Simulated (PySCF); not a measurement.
isocyanic acid (CHNO), SMILES N=C=O. Atoms are numbered in the order given.

```xyz
4

N     -0.1228    -1.1583     0.0000
C      0.0164     0.0449     0.0000
O      0.0159     1.2074     0.0000
H      0.6342    -1.8201     0.0000
```
Charge 0, spin multiplicity 1.

The structure is a stationary point at ωB97X-D3(BJ)/def2-TZVP.

All values below come from CAM-B3LYP/def2-TZVPD (PySCF).

Mulliken values depend strongly on the basis, most of all with diffuse functions as here. ESP charges are fitted to the potential on shells at 1.4 to 2.0 van der Waals radii. Atomic charges (e):

```tsv
atom	Mulliken	ESP fit	IAO	meta-Löwdin
N1	-0.35	___	-0.52	-0.46
C2	0.39	___	0.57	0.52
O3	-0.31	___	-0.36	-0.34
H4	0.27	___	0.32	0.28
```

### Question
Complete the blanks. (The exact figures need the calculation; the answer reports its results.)

### Answer

- N1, ESP fit: -0.60
- C2, ESP fit: 0.58
- O3, ESP fit: -0.34
- H4, ESP fit: 0.36
